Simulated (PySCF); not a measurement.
**Computed vibrations of Ac(SH)3**

Ac(SH)3 (singlet). PySCF 2.14.0, RKS BP86, Ac Stuttgart RSC 1997 with ECP60, S def2-SVP, H def2-SVP; non-relativistic Hamiltonian with scalar-relativistic core potentials where named; density fitting; no spin-orbit coupling. Central differences of gradients.

```xyz
7

Ac    0.0000    0.0000   -0.3564
S     2.5457    0.0000    0.7781
H     2.1356    0.0000    2.0796
S    -1.2729    2.2047    0.7781
H    -1.0678    1.8495    2.0796
S    -1.2729   -2.2047    0.7781
H    -1.0678   -1.8495    2.0796
```

Run from Python with OMP_NUM_THREADS=4. Where DIIS fails, smearing, a level shift and second-order steps follow.
It took 83 s on 4 threads of Arm Neoverse V1, on a shared host.

**Question.** What are the harmonic wavenumbers and infrared intensities?

**Answer.** Modes are labelled in C3v; negative numbers are unstable modes, those under 60 cm⁻¹ near the noise; a finer grid moves soft modes by up to 10 cm⁻¹.
```tsv
cm⁻¹	km/mol	symmetry
-235	–	a2
-134	–	e
-134	–	e
68	12.3	a1
75	5.0	e
75	5.0	e
268	36.6	e
268	36.6	e
280	21.3	a1
305	30.1	e
305	30.1	e
355	34.0	a1
2599	2.7	e
2599	2.7	e
2600	0.2	a1
```

**Question.** Is this a minimum?

**Answer.** No: 3 unstable; the lowest moves the atoms so:
```
Ac   0.00  0.00  0.00
S    0.00  0.01  0.00
H    0.00 -0.58  0.00
S   -0.01 -0.01  0.00
H    0.50  0.29  0.00
S    0.01 -0.01  0.00
H   -0.50  0.29  0.00
```
